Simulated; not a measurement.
Isolated molecules relaxed with PBE0-D4/def2-TZVP; ΔE leaves out vibrations. CCSD(T)/CBS adds triple-zeta CCSD(T) − MP2 to the extrapolated MP2 energy (def2 sets, frozen cores). DFT in def2-TZVPP. B3LYP here is the variant with VWN-RPA as its local correlation; programs differ in this. Each species was taken in one conformer, which may not be the lowest.

`C#CN(C)[SiH3]` + `N=C(O)[SiH3]` → `N=C([SiH3])O[SiH3]` + `C#CNC`  (ligand exchange at the Si–N bond)

| level | ΔE (kJ/mol) | difference from CCSD(T)/CBS |
| --- | --- | --- |
| PBE-D4 | -29.5 | 3.8 |
| r2SCAN-D4 | -33.5 | -0.2 |
| PBE0-D4 | -30.9 | 2.4 |
| B3LYP-D4 | -34.1 | -0.8 |
| ωB97X-V | -34.2 | -0.9 |
| ωB97M-V | -34.5 | -1.2 |
| B2PLYP | -34.8 | -1.5 |
| PBE | -30.4 | 2.9 |
| r2SCAN | -33.7 | -0.4 |
| PBE0 | -31.6 | 1.7 |
| B3LYP | -35.4 | -2.1 |
| HF/def2-TZVPP | -40.9 | -7.6 |
| MP2/def2-TZVPP | -31.2 | 2.1 |
| SCS-MP2/def2-TZVPP | -33.3 | 0.0 |
| CCSD/def2-TZVPP | -34.1 | -0.8 |
| CCSD(T)/def2-TZVPP | -33.2 | 0.1 |
| HF/def2-QZVPP | -41.1 | -7.8 |
| MP2/def2-QZVPP | -31.3 | 2.0 |
| SCS-MP2/def2-QZVPP | -33.3 | 0.0 |
| HF/CBS(def2) | -41.1 | -7.8 |
| MP2/CBS(def2) | -31.3 | 2.0 |
| CCSD/CBS(def2) | -34.3 | -1.0 |
| CCSD(T)/CBS | -33.3 | 0 |

Largest T1 diagnostic among the species: 0.014.

In def2-TZVPP, CCSD(T) changes the Hartree–Fock value by +7.7 kJ/mol (the triples alone add +1.0 kJ/mol) and MP2 changes it by +9.7 kJ/mol.

CCSD(T)/CBS has its own doubt, a few kJ/mol and more with outer-core shells, so smaller differences from it don't rank the levels.

Wall times of runs on species here (9 to 12 atoms): PBE-D4/def2-TZVPP single point (4 runs), 1.6 to 3.4 s each; r2SCAN-D4/def2-TZVPP single point (4 runs), 2.5 to 5.5 s each; MP2/def2-QZVPP single point (4 runs), 14 to 29 s each; PBE0-D4/def2-TZVP vibrational analysis (3 runs), 68 s to 2.2 min each. They ran on 2 to 4 threads of various AMD EPYC, Arm Neoverse and Intel Xeon processors (where recorded). Some hosts were shared, and the program was a development build.
